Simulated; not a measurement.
Born–Oppenheimer molecular dynamics of C₂H₇AlClFO (13 atoms, charge 0, multiplicity 1). It starts from a rough guess of a transition structure, not a stationary point.

Method: UKS CAM-B3LYP-D4/STO-3G.

* ensemble: NVE (velocity Verlet)
* time step: 0.5 fs
* steps asked: 150
* starting velocities drawn for: 300 K
* seed: 951612

First frame:

```xyz
13
Properties=species:S:1:pos:R:3
Al -0.866 0.845 0.403
O 0.729 -0.639 0.339
C 1.349 -1.876 0.558
C -1.583 1.227 -1.394
F -1.671 0.632 1.826
H 1.356 0.395 0.728
Cl 1.319 2.127 1.003
H 0.689 -2.665 0.196
H 1.545 -2.040 1.621
H 2.291 -1.917 0.003
H -1.216 2.183 -1.772
H -1.267 0.466 -2.106
H -2.674 1.264 -1.405
```

How far do the bonds stretch over the last three quarters of this one trajectory? (Pairs bonded in most of those frames.)


```tsv
bond	mean (Å)	spread (Å)	shortest	longest
Al1–O2	1.928	0.159	1.73	2.14
Al1–C4	1.917	0.082	1.81	2.04
Al1–F5	1.620	0.034	1.56	1.68
Al1–Cl7	2.182	0.118	1.99	2.37
O2–C3	1.457	0.045	1.36	1.54
O2–H6	1.049	0.088	0.90	1.25
C3–H8	1.105	0.012	1.08	1.13
C3–H9	1.110	0.035	1.05	1.17
C3–H10	1.109	0.014	1.08	1.13
C4–H11	1.096	0.021	1.06	1.13
C4–H12	1.095	0.011	1.07	1.11
C4–H13	1.097	0.014	1.07	1.12
```

Mean temperature of the second half: 1150 K. The conserved energy stayed within 0.99 meV per atom of its start (net change -0.31 meV per atom), so the integration is sound. The system heated up, since it started high on the potential surface and ran downhill. A run of 0.075 ps of so small a system gives no equilibrium averages. The orbitals stay closed-shell, which can raise the energy where a bond breaks towards radicals; this wasn't checked here. Limits of this set-up: minimal basis.

Run time: 12 min on 1 thread of Arm Neoverse V2 (shared host), peak memory 0.2 GiB.
